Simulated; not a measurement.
All-electron atom: Sb3+ in [Ar] 3d10 4s2 4p5 4d10 5s2 5p1 (not the ground configuration). All-electron calculation, Dirac Kohn-Sham, RPBE, spin-unpolarised, spherical densities, finite nucleus; open shells are shared between the two j in proportion to 2j + 1; Fermi nuclear charge, rms radius 4.6802 fm. Program: a radial shooting solver on a logarithmic mesh with Libxc functionals.

Unscreened Slater integrals over Kohn-Sham orbitals (eV). Large and small components are both included. Empty in this configuration: 6s1/2.

| integral | value |
|---|---|
| F0(5p3/2,5p3/2) | 10.687 |
| F2(5p3/2,5p3/2) | 5.8163 |
| F0(5p3/2,5p1/2) | 10.848 |
| G2(5p3/2,5p1/2) | 5.8820 |
| F0(5p3/2,5s1/2) | 11.464 |
| G1(5p3/2,5s1/2) | 7.5975 |
| F0(5p3/2,4d5/2) | 13.262 |
| F2(5p3/2,4d5/2) | 3.8571 |
| G1(5p3/2,4d5/2) | 1.2508 |
| G3(5p3/2,4d5/2) | 1.1628 |
| F0(5p3/2,6s1/2) | 7.0788 |
| G1(5p3/2,6s1/2) | 0.80770 |
| F0(5p1/2,5p1/2) | 11.019 |
| F0(5p1/2,5s1/2) | 11.678 |
| G1(5p1/2,5s1/2) | 7.9354 |
| F0(5p1/2,4d5/2) | 13.625 |
| G3(5p1/2,4d5/2) | 1.2849 |
| F0(5p1/2,6s1/2) | 7.1190 |
| G1(5p1/2,6s1/2) | 0.75099 |
| F0(5s1/2,5s1/2) | 12.515 |
| F0(5s1/2,4d5/2) | 15.175 |
| G2(5s1/2,4d5/2) | 2.0403 |
| F0(5s1/2,6s1/2) | 7.2749 |
| G0(5s1/2,6s1/2) | 0.46249 |
| F0(4d5/2,4d5/2) | 24.675 |
| F2(4d5/2,4d5/2) | 12.499 |
| F4(4d5/2,4d5/2) | 8.2846 |
| F0(4d5/2,6s1/2) | 7.8432 |
| G2(4d5/2,6s1/2) | 0.37078 |
| F0(6s1/2,6s1/2) | 5.9320 |

Time and hardware: the calculation behind this needed 0.14 s on one thread (processor not recorded).
